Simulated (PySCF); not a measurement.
One of the candidates below gave these computed data.

All candidates are C7H13N2P.

- Dipole: 4.05 D [PBE0/pcSseg-1]
- Rotational structure: rotational constants A, B, C: 1.181, 0.956, 0.665 GHz [GFN2-xTB]
- NMR, other nuclei: isotropic shieldings of nuclei other than C and H, by class: 214 (1 N), 214 (1 N), 319 (1 P) ppm [GIAO PBE0/pcSseg-1]
- 13C NMR: chemical shifts (computed TMS as zero) by class: 106.2 (1 C), 81.9 (1 C), 26.3 (1 C), 17.3 (1 C), 5.3 (1 C), 3.4 (1 C), 2.0 (1 C) ppm [GIAO PBE0/pcSseg-1]
- 1H NMR: chemical shifts (computed TMS as zero) by class: 3.14 (3 H), 2.02 (3 H), 0.84 (1 H), 0.81 (1 H), 0.66 (1 H), 0.54 (1 H), 0.54 (1 H), 0.50 (1 H), 0.38 (1 H) ppm [GIAO PBE0/pcSseg-1]

Gas-phase values; electronic properties from PySCF, density fitting. Levels stand in brackets. Isolated species at its GFN2-xTB geometry (one conformer only). GFN2-xTB frequencies show an imaginary mode (27i cm⁻¹), so this geometry is no minimum at that level. Each NMR value is the plain mean over a class of atoms that symmetry, rotation or inversion makes alike.

**Question.** Which candidate is it?
A. `CCn1cpc(N(C)C)c1`
B. `CC#C[P@@](=N)(NC)C1CC1`
C. `Cc1nn(C(C)(C)C)cp1`

**Answer.** B. It is `CC#C[P@@](=N)(NC)C1CC1`. Numbering: `[CH3:1][C:2]#[C:3][P@@:4](=[NH:5])([NH:6][CH3:7])[CH:8]1[CH2:9][CH2:10]1`. 7 carbons fall into 7 classes; from least to most shielded: alkyne carbon [C2] (106.2 ppm), alkyne carbon [C3] (81.9 ppm), N-methyl carbon [C7] (26.3 ppm), ring sp3 carbon bound to phosphorus [C8] (17.3 ppm), propargylic carbon [C1] (5.3 ppm), three-membered-ring carbon [C9] (3.4 ppm), three-membered-ring carbon [C10] (2.0 ppm). Hydrogen classes from least to most shielded: 3 H on an N-methyl carbon, C7 (3.14 ppm, a mean of values up to 2.1 ppm apart in this geometry), 3 H on a propargylic carbon, C1 (2.02 ppm), 1 H on a nitrogen bonded to P and H, N5 (0.84 ppm), 1 H on a nitrogen bonded to C, P and H, N6 (0.81 ppm), 1 H on an sp3 carbon bound to phosphorus, C8 (0.66 ppm), 1 H on a three-membered-ring carbon, C9 (0.54 ppm), 1 H on a three-membered-ring carbon, C10 (0.54 ppm), 1 H on a three-membered-ring carbon, C10 (0.50 ppm), 1 H on a three-membered-ring carbon, C9 (0.38 ppm). The other shieldings belong to: 214 ppm, nitrogen bonded to C, P and H [N6]; 214 ppm, nitrogen bonded to P and H [N5]; 319 ppm, phosphorus bonded to 2 C and 2 N [P4]. The optimised geometry has point group C1 and is an asymmetric top.

The others, at the same levels:
- `CCn1cpc(N(C)C)c1` fails: it has 6 carbon classes against 7; its computed 13C shifts are 172.3 (1 C), 151.5 (1 C), 112.1 (1 C), 51.3 (1 C), 44.1 (2 C), 21.4 (1 C) ppm, 1H shifts are 7.56 (1 H), 6.55 (1 H), 3.95 (2 H), 2.84 (6 H), 1.44 (3 H) ppm and rotational constant A is 2.118 GHz (against 1.181 GHz).
- `Cc1nn(C(C)(C)C)cp1` fails: it has 5 carbon classes against 7; its computed 13C shifts are 178.3 (1 C), 162.5 (1 C), 58.9 (1 C), 32.9 (3 C), 20.9 (1 C) ppm, 1H shifts are 8.84 (1 H), 2.82 (3 H), 1.61 (9 H) ppm and rotational constant A is 2.109 GHz (against 1.181 GHz).

Each candidate is one conformer, not necessarily the lowest. Dipoles, sizes and rotational constants follow the conformer. The torsions of the flexible species, by atom-mapped SMILES:
- `[CH3:1][C:2]#[C:3][P@@:4](=[NH:5])([NH:6][CH3:7])[CH:8]1[CH2:9][CH2:10]1`: C3–P4–N6–C7 -96°, C3–P4–C8–C9 -31°
- `[CH3:1][CH2:2][n:3]1[cH:4][p:5][c:6]([N:7]([CH3:8])[CH3:9])[cH:10]1`: C1–C2–N3–C4 89°, P5–C6–N7–C8 162°
- `[CH3:1][c:2]1[n:3][n:4]([C:5]([CH3:6])([CH3:7])[CH3:8])[cH:9][p:10]1`: N3–N4–C5–C6 120°

Run times: 3 timed runs behind this (PBE0/pcSseg-1 NMR shielding; inputs of 23 atoms) took 46 s to 1.7 min of wall time each, on one thread of various Arm Neoverse processors. The hosts were shared, so the times are rough.
